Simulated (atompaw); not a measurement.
## Pseudopotential generation for barium (Ba): PAW (atompaw), PBE, scalar-relativistic.

```json
{
 "Element": "Ba",
 "Generator": "atompaw 4.2.0.5",
 "Type": "PAW",
 "Functional": "PBE",
 "Relativity": "scalar-relativistic",
 "Frozen core": "[Kr] 4d10",
 "Valence charge": "10",
 "Reference configuration": "5s2 5p6 5d0 6s1 6p0 (charge +1)",
 "Partial waves": "5s (bound): rc 1.95 bohr; 6s (bound): rc 0.80 bohr; 5p (bound): rc 2.05 bohr; 6p (bound, empty): rc 3.00 bohr; 5d (bound, empty): rc 3.00 bohr; 5d channel at 0.5 Ry: rc 3.00 bohr",
 "Local potential": "ultrasoft scheme with l = 3 at 0 Ry, radius 2.35 bohr",
 "Core correction": "smooth core density matched at 2.90 bohr",
 "Augmentation charge": "besselshape compensation charge, radius 2.70 bohr; PAW radius 3.00 bohr; waves and projectors: custom polynom vanderbiltortho"
}
```

All-electron outer shells of the reference configuration (PBE, scalar-relativistic, ld1.x):

```csv
shell,level (eV),outermost node (bohr),outermost maximum (bohr)
4d,-95.40,0.32,0.70
5s,-39.34,0.80,1.47
5p,-24.36,0.86,1.67
6s,-7.58,1.95,3.86
5d,-7.07,1.00,2.40
6p,-4.99,2.32,4.83
```

Q: Does this generation succeed?

A: No. atompaw 4.2.0.5 stopped with "atompaw: The overlap operator has at least one negative eigenvalue!": the overlap operator built from these waves and projectors is not positive definite.

The atompaw run behind this lasted 2.1 s of wall time on one thread (processor not recorded).
